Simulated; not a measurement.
Reactions of `BN[SiH2]C`.

Program: an electronic-structure code. Geometries: PBE0-D4/def2-TZVP. ΔE: electronic, gas phase. CCSD(T)/CBS is the MP2 limit (def2-TZVPP, def2-QZVPP) plus CCSD(T) − MP2 in def2-TZVPP, frozen cores. This one scheme is used for every species. Open shells (•) are unrestricted, without spin–orbit coupling. Scalar relativity is left out up to krypton. Each species was taken in one conformer, which may not be the lowest.

| reaction | HF/CBS(def2) (eV) | CCSD(T)/CBS(def2) (eV) |
| --- | --- | --- |
| `BN[SiH2]C` → `C[SiH2]BN` | 0.84 | 0.68 |
| `BN[SiH2]C` → `B[NH]`• + `C[SiH2]`• | 3.99 | 5.09 |
| `BN[SiH2]C` + `NCF` → `C[SiH2]NCF` + `BN` | 0.03 | -0.01 |
| `BN[SiH2]C` → `CB(N)[SiH3]` | 0.78 | 0.60 |
| `BN[SiH2]C` + `CC1=C(O)N1` → `CBN[SiH2]C` + `OC1=CN1` | -0.12 | -0.21 |
| `BN[SiH2]C` + `CB(N)N` → `BNB(C)N` + `C[SiH2]N` | 0.10 | 0.10 |
| `BN[SiH2]C` + `BS` → `BS[SiH2]C` + `BN` | -0.01 | -0.11 |
| `BN[SiH2]C` → `CB[SiH2]N` | 1.72 | 1.69 |
| `BN[SiH2]C` + `[NH2][ZnH]` → `C[SiH2][NH][ZnH]` + `BN` | -0.25 | -0.25 |
| `BN[SiH2]C` → `BCN[SiH3]` | 2.24 | 2.36 |

Largest T1 diagnostic: 0.030, for `B[NH]`•, so its coupled-cluster energy is less sure.

Wall-clock times of runs on species here (5 to 15 atoms): PBE0-D4/def2-TZVPP single point (20 runs), 0.55 to 5 s each; PBE0-D4/def2-TZVP vibrational analysis (19 runs), 8 s to 3.9 min each. They ran on 2 to 4 threads of various AMD EPYC, Arm Neoverse and Intel Xeon processors (where recorded). Some hosts were shared, and the program was a development build.
